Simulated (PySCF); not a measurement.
Species: C3H12N2Si2.
SMILES with atom numbers: `[SiH3:1][CH2:2][C@@H:3]1[CH2:4][NH:5][SiH2:6][NH:7]1`

NICS = −σ at a ghost point: NICS(0) at the centroid of the ring atoms, NICS(1) 1 Å to either side along the normal of their mean plane, zz for the tensor component along that normal. Level: GIAO PBE0/pcSseg-1 (PySCF, non-relativistic, gas phase) on the GFN2-xTB geometry, one conformer.

Ring bond lengths (Å), with Mayer bond orders in brackets: C3–C4 1.530 (1.00), C4–N5 1.445 (0.97), N5–Si6 1.721 (0.99), Si6–N7 1.719 (0.98), N7–C3 1.449 (0.94).

**Question.** Give the NICS values of each ring in ppm.

**Answer.** 
```json
{"ring": "C3–C4–N5–Si6–N7", "type": "5-membered ring with 2 N and Si; formal bonds all single", "NICS(0)": "-7.8", "NICS(1), two faces": "-2.8 / -3.2", "NICS(1)zz, two faces": "-3.7 / -3.4", "rms pucker (Å)": "0.15", "centre to ring atoms, mean (Å)": "1.32"}
```

**Question.** What can be read from them?

**Answer.** 
- C3–C4–N5–Si6–N7: mean NICS(1)zz -3.5 ppm, shielded. C3, C4, Si6 have four or more neighbours; no verdict on aromaticity is drawn.

**Question.** List the ring angles and the Hirshfeld charges of the ring atoms.

**Answer.** 
- C3–C4–N5–Si6–N7: C3 105.2° (+0.018 e), C4 106.4° (-0.027 e), N5 111.5° (-0.255 e), Si6 92.1° (+0.397 e), N7 112.5° (-0.241 e); sum 527.6° against 540° for a flat convex ring.

**Question.** How shielded are the nuclei of the rings and their hydrogens (means over atoms taken as equivalent)?

**Answer.** 
| atoms | environment | σ isotropic (ppm) |
| --- | --- | --- |
| C3 | sp3 carbon bound to nitrogen | 132.4 |
| C4 | sp3 carbon bound to nitrogen | 133.9 |
| N5 | silicon-bound nitrogen | 247.0 |
| Si6 | SiH2 silicon | 373.0 |
| N7 | silicon-bound nitrogen | 222.9 |
| H on C3 | methine hydrogen | 27.70 |
| H on C4 | methylene hydrogen | 28.37 |
| H on C4 | methylene hydrogen | 28.69 |
| H on N5 | N–H hydrogen | 31.89 |
| H on Si6 | Si–H hydrogen | 26.36 |
| H on Si6 | Si–H hydrogen | 26.37 |
| H on N7 | N–H hydrogen | 31.94 |

Run time: the PBE0/pcSseg-1 NMR shielding run behind this (19 atoms in its input) took 57 s of wall time on one thread of Arm Neoverse N1, with a peak memory of 0.79 GiB. The machine was shared with other jobs.
